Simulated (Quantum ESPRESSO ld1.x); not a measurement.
Values are calculated unless marked as measured or tabulated.
Species: Fr61+. Configuration: [Ar] 3d8 (the NIST ground configuration). Code: ld1.x of Quantum ESPRESSO 7.5. Model: non-relativistic Kohn-Sham, LDA (Slater exchange, VWN5 correlation), spin-unpolarised, spherical densities, point nucleus; relativity is left out, which matters for an element this heavy.

Radial electron density D(r) = 4 pi r^2 rho(r):

r (bohr),D(r) (e/bohr)
0.0019,15.37
0.002125,18.49
0.002396,22.43
0.002702,27.04
0.003046,32.38
0.003434,38.49
0.003872,45.35
0.004366,52.94
0.004883,60.58
0.005506,69.18
0.006208,77.97
0.007,86.60
0.007892,94.64
0.008898,101.6
0.01003,107.0
0.01122,110.4
0.01265,111.8
0.01427,111.2
0.01608,109.0
0.01814,105.9
0.02045,103.1
0.02305,102.1
0.02579,103.9
0.02907,109.3
0.03278,118.4
0.03696,129.7
0.04167,140.9
0.04699,149.0
0.05298,151.5
0.05925,147.7
0.06681,137.9
0.07533,125.4
0.08493,114.7
0.09576,109.7
0.108,111.0
0.1217,115.9
0.1362,118.6
0.1535,114.2
0.1731,99.62
0.1952,77.01
0.22,51.81
0.2481,29.85
0.2797,14.47
0.3129,6.195
0.3528,2.033
0.3978,0.5266
0.4485,0.1047
0.5057,0.01550
0.5701,0.001647
0.6428,0.0001207

D(r) has 3 maxima, at r = 0.0130, 0.0521, 0.136 bohr, and minima at 0.0227, 0.0989 bohr, inside which lie 1.94, 11.70 electrons.

Run time: the run behind this took 1.5 s of wall time on one thread (processor not recorded).
